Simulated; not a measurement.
Results of a calculation; reference values are marked as such.
Question: The mean radii <r> (bohr) of the occupied orbitals of an atom or ion are listed with their occupations. Level of theory: non-relativistic Kohn-Sham, LDA (Slater exchange, Perdew-Wang correlation), spin-unpolarised, spherical densities, point nucleus (a radial shooting solver on a logarithmic mesh with Libxc functionals).

| orbital | occ. | <r> |
|---|---|---|
| 1s | 2 | 0.01663 |
| 2s | 2 | 0.06961 |
| 2p | 6 | 0.05869 |
| 3s | 2 | 0.1725 |
| 3p | 6 | 0.1635 |
| 3d | 10 | 0.1417 |
| 4s | 2 | 0.3515 |
| 4p | 6 | 0.3484 |
| 4d | 10 | 0.3383 |
| 4f | 5 | 0.3117 |

Name the element and its charge.

Answer: Z = 91, protactinium, charge +40: Pa40+ in [Kr] 4d10 4f5. The 1s radius gives Z: for a bare nucleus <r> = 1.5/Z, 0.01648 bohr for Z = 91, and screening makes it slightly larger (0.01663 here). The occupations add up to 51, and the charge is Z minus that.

Run time: the calculation behind this took 0.08 s of wall time on one thread (processor not recorded).
